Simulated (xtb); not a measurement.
xtb input (GFN2-xTB):

```bash
xtb mol.xyz --gfn 2 --ohess tight --chrg -1 --uhf 0
```
mol.xyz:
```
3

As    -0.22657427    -0.35162514     0.61622866
H     -0.74655219     0.80019149    -0.30357209
H      1.00165880    -0.42679048    -0.33882675
```

Output:

```
-----------------------------------------------------------
     |                   =====================                   |
     |                           x T B                           |
     |                   =====================                   |
     |                         S. Grimme                         |
     |          Mulliken Center for Theoretical Chemistry        |
     |                    University of Bonn                     |
      -----------------------------------------------------------

   xtb is free software: you can redistribute it and/or modify it under
   the terms of the GNU Lesser General Public License as published by
   the Free Software Foundation, either version 3 of the License, or
   (at your option) any later version.

   xtb is distributed in the hope that it will be useful,
   but WITHOUT ANY WARRANTY; without even the implied warranty of
   MERCHANTABILITY or FITNESS FOR A PARTICULAR PURPOSE.  See the
   GNU Lesser General Public License for more details.

   Cite this work as:
   * C. Bannwarth, E. Caldeweyher, S. Ehlert, A. Hansen, P. Pracht,
     J. Seibert, S. Spicher, S. Grimme, WIREs Comput. Mol. Sci., 2020, 11,
     e01493. DOI: 10.1002/wcms.1493

   for GFN2-xTB:
   * C. Bannwarth, S. Ehlert and S. Grimme., J. Chem. Theory Comput., 2019,
     15, 1652-1671. DOI: 10.1021/acs.jctc.8b01176
   for GFN1-xTB:
   * S. Grimme, C. Bannwarth, P. Shushkov, J. Chem. Theory Comput., 2017,
     13, 1989-2009. DOI: 10.1021/acs.jctc.7b00118
   for GFN0-xTB:
   * P. Pracht, E. Caldeweyher, S. Ehlert, S. Grimme, ChemRxiv, 2019, preprint.
     DOI: 10.26434/chemrxiv.8326202.v1
   for GFN-FF:
   * S. Spicher and S. Grimme, Angew. Chem. Int. Ed., 2020, 59, 15665-15673.
     DOI: 10.1002/anie.202004239

   for ALPB and GBSA implicit solvation:
   * S. Ehlert, M. Stahn, S. Spicher, S. Grimme, J. Chem. Theory Comput.,
     2021, 17, 4250-4261. DOI: 10.1021/acs.jctc.1c00471

   for ddCOSMO and CPCM-X implicit solvation:
   * M. Stahn, S. Ehlert, S. Grimme, J. Phys. Chem. A,
     2023, XX, XXXX-XXXX. DOI: 10.1021/acs.jpca.3c04382

   for DFT-D4:
   * E. Caldeweyher, C. Bannwarth and S. Grimme, J. Chem. Phys., 2017,
     147, 034112. DOI: 10.1063/1.4993215
   * E. Caldeweyher, S. Ehlert, A. Hansen, H. Neugebauer, S. Spicher,
     C. Bannwarth and S. Grimme, J. Chem. Phys., 2019, 150, 154122.
     DOI: 10.1063/1.5090222
   * E. Caldeweyher, J.-M. Mewes, S. Ehlert and S. Grimme, Phys. Chem. Chem. Phys.
     2020, 22, 8499-8512. DOI: 10.1039/D0CP00502A

   for sTDA-xTB:
   * S. Grimme and C. Bannwarth, J. Chem. Phys., 2016, 145, 054103.
     DOI: 10.1063/1.4959605

   in the mass-spec context:
   * V. Asgeirsson, C. Bauer and S. Grimme, Chem. Sci., 2017, 8, 4879.
[...]
     1  33 As   1.883 --     2 H    0.942     3 H    0.942
     2   1 H    0.942 --     1 As   0.942
     3   1 H    0.942 --     1 As   0.942
 ---------------------------------------------------------------------------

Topologies differ in total number of bonds
Writing topology from bond orders to xtbtopo.mol

molecular dipole:
                 x           y           z       tot (Debye)
 q only:        0.102       0.167      -0.300
   full:        0.330       0.510      -0.898       2.756
molecular quadrupole (traceless):
                xx          xy          yy          xz          yz          zz
 q only:       -0.593       1.157       0.211       0.501       0.666       0.382
  q+dip:        0.134       0.525       0.436       1.011       1.468      -0.570
Molecule has the following symmetry elements: (C2) 2*(sigma)
It seems to be the C2v point group
   full:        0.773      -0.817       0.144       0.312       0.530      -0.917

           -------------------------------------------------
          |                Geometry Summary                 |
           -------------------------------------------------

      molecular mass/u    :       76.9374761
   center of mass at/Å    :       -0.2098790      -0.3229882       0.5681864
  moments of inertia/u·Å² :        0.2345075E+01   0.2362573E+01   0.4707648E+01
rotational constants/cm⁻¹ :        0.7188526E+01   0.7135285E+01   0.3580903E+01

           -------------------------------------------------
          |               Frequency Printout                |
           -------------------------------------------------
 projected vibrational frequencies (cm⁻¹)
eigval :       -0.00    -0.00    -0.00     0.00     0.00     0.00
eigval :      979.88  1366.48  1512.02
 reduced masses (amu)
   1:  1.41   2: 22.10   3: 69.99   4: 72.51   5: 55.70   6:  3.17   7:  2.16   8:  1.79
   9:  1.98
 IR intensities (km·mol⁻¹)
   1:  3.79   2:  0.99   3: 10.27   4: 11.31   5: 14.35   6:  5.22   7:552.30   8:******
   9:******
 Raman intensities (Ä⁴*amu⁻¹)
   1:  0.00   2:  0.00   3:  0.00   4:  0.00   5:  0.00   6:  0.00   7:  0.00   8:  0.00
   9:  0.00
 output can be read by thermo (or use thermo option).
 writing <g98.out> molden fake output.
 recommended (thermochemical) frequency scaling factor: 1.0
           -------------------------------------------------
          |             Thermodynamic Functions             |
           -------------------------------------------------

c2v symmetry found (for desy threshold:  0.10E+00) used in thermo

          ...................................................
          :                      SETUP                      :
          :.................................................:
          :  # frequencies                           3      :
          :  # imaginary freq.                       0      :
          :  linear?                             false      :
          :  only rotor calc.                    false      :
          :  symmetry                              c2v      :
          :  rotational number                       2      :
          :  scaling factor                  1.0000000      :
          :  rotor cutoff                   50.0000000 cm⁻¹ :
          :  imag. cutoff                  -20.0000000 cm⁻¹ :
          :.................................................:

    mode    ω/cm⁻¹     T·S(HO)/kcal·mol⁻¹    T·S(FR)/kcal·mol⁻¹   T·S(vib)
   ------------------------------------------------------------------------
   ------------------------------------------------------------------------

   temp. (K)  partition function   enthalpy   heat capacity  entropy
                                   cal/mol     cal/K/mol   cal/K/mol   J/K/mol
 298.15  VIB   1.01                   33.270      0.590      0.133
         ROT   195.                  888.752      2.981     13.460
         INT   197.                  922.023      3.571     13.594
         TR   0.653E+27             1481.254      4.968     38.919
         TOT                        2403.2768     8.5392    52.5125   219.7125

       T/K    H(0)-H(T)+PV         H(T)/Eh          T*S/Eh         G(T)/Eh
   ------------------------------------------------------------------------
    298.15    0.382987E-02    0.126199E-01    0.249504E-01   -0.123305E-01
   ------------------------------------------------------------------------

         :::::::::::::::::::::::::::::::::::::::::::::::::::::
         ::                  THERMODYNAMIC                  ::
         :::::::::::::::::::::::::::::::::::::::::::::::::::::
         :: total free energy          -3.504465652418 Eh   ::
         ::.................................................::
         :: total energy               -3.492135147461 Eh   ::
         :: zero point energy           0.008790035268 Eh   ::
         :: G(RRHO) w/o ZPVE           -0.021120540226 Eh   ::
         :: G(RRHO) contrib.           -0.012330504957 Eh   ::
Note: The following floating-point exceptions are signalling: IEEE_DENORMAL
normal termination of xtb
         :::::::::::::::::::::::::::::::::::::::::::::::::::::

optimized geometry written to: xtbopt.xyz

           -------------------------------------------------
          | TOTAL ENERGY               -3.492135147461 Eh   |
          | TOTAL ENTHALPY             -3.479515246908 Eh   |
          | TOTAL FREE ENERGY          -3.504465652418 Eh   |
          | GRADIENT NORM               0.000012296683 Eh/α |
          | HOMO-LUMO GAP               3.387009946962 eV   |
           -------------------------------------------------

------------------------------------------------------------------------
------------------------------------------------------------------------
 total:
 SCF:
 ANC optimizer:
 analytical hessian:
```
